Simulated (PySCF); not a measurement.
Isomers of C6H12F2O, from PySCF, PBE0-D3(BJ)/def2-SVP geometry optimisation, gas phase. One conformer each, no zero-point energy, no frequencies.

Question: Which isomer lies lowest at this level?
A. `[CH3:1][C@H:2]([CH2:3][F:4])[O:5][C:6]([CH3:7])([CH3:8])[F:9]` with C1–C2–C3–F4 59°, C1–C2–O5–C6 -127°, C2–O5–C6–C7 65°: A = 2710, B = 945.1, C = 849.4 MHz, dipole 2.34 D
B. `[CH3:1][C:2]([CH3:3])([F:4])[O:5][C:6]([CH3:7])([CH3:8])[F:9]` with C1–C2–O5–C6 176°, C2–O5–C6–C7 176°: A = 2505, B = 1157, C = 1154 MHz, dipole 0.27 D
C. `[CH3:1][CH2:2][O:3][C@H:4]([CH2:5][CH3:6])[CH:7]([F:8])[F:9]` with C1–C2–O3–C4 179°, C2–O3–C4–C5 -145°, O3–C4–C5–C6 62°, O3–C4–C7–F8 -64°: A = 1722, B = 1234, C = 765.0 MHz, dipole 1.36 D
D. `[CH3:1][CH:2]([CH3:3])[O:4][C@H:5]([CH3:6])[CH:7]([F:8])[F:9]` with C1–C2–O4–C5 157°, C2–O4–C5–C6 -111°, O4–C5–C7–F8 -66°: A = 2590, B = 1005, C = 793.2 MHz, dipole 1.88 D
E. `[CH3:1][O:2][C:3]([CH3:4])([CH3:5])[CH2:6][CH:7]([F:8])[F:9]` with C1–O2–C3–C4 56°, O2–C3–C6–C7 -56°, C3–C6–C7–F8 -73°: A = 2501, B = 947.5, C = 938.8 MHz, dipole 2.96 D

Answer: B. That is `CC(C)(F)OC(C)(C)F`, 12.0 kcal/mol below the next.

```json
{"SMILES": "CC(C)(F)OC(C)(C)F", "mapped SMILES": "[CH3:1][C:2]([CH3:3])([F:4])[O:5][C:6]([CH3:7])([CH3:8])[F:9]", "E (Eh)": "-509.87784", "relative (kcal/mol)": "0.0", "relative (kJ/mol)": "0.0", "dipole (D)": "0.27"}
{"SMILES": "C[C@H](CF)OC(C)(C)F", "mapped SMILES": "[CH3:1][C@H:2]([CH2:3][F:4])[O:5][C:6]([CH3:7])([CH3:8])[F:9]", "E (Eh)": "-509.85875", "relative (kcal/mol)": "12.0", "relative (kJ/mol)": "50.1", "dipole (D)": "2.34"}
{"SMILES": "CC(C)O[C@H](C)C(F)F", "mapped SMILES": "[CH3:1][CH:2]([CH3:3])[O:4][C@H:5]([CH3:6])[CH:7]([F:8])[F:9]", "E (Eh)": "-509.85459", "relative (kcal/mol)": "14.6", "relative (kJ/mol)": "61.0", "dipole (D)": "1.88"}
{"SMILES": "CCO[C@H](CC)C(F)F", "mapped SMILES": "[CH3:1][CH2:2][O:3][C@H:4]([CH2:5][CH3:6])[CH:7]([F:8])[F:9]", "E (Eh)": "-509.85187", "relative (kcal/mol)": "16.3", "relative (kJ/mol)": "68.2", "dipole (D)": "1.36"}
{"SMILES": "COC(C)(C)CC(F)F", "mapped SMILES": "[CH3:1][O:2][C:3]([CH3:4])([CH3:5])[CH2:6][CH:7]([F:8])[F:9]", "E (Eh)": "-509.85036", "relative (kcal/mol)": "17.2", "relative (kJ/mol)": "72.1", "dipole (D)": "2.96"}
```

As drawn, the highest has two fluorines on one carbon, which the lowest lacks.

Cost: 5 timed runs behind this (PBE0-D3(BJ)/def2-SVP geometry optimisation; inputs of 21 atoms) took 2.6 to 5.6 min of wall time each (median 4.2 min), on one thread of Arm Neoverse N1 or Arm Neoverse V1. The hosts were shared with other jobs, which can slow a run.
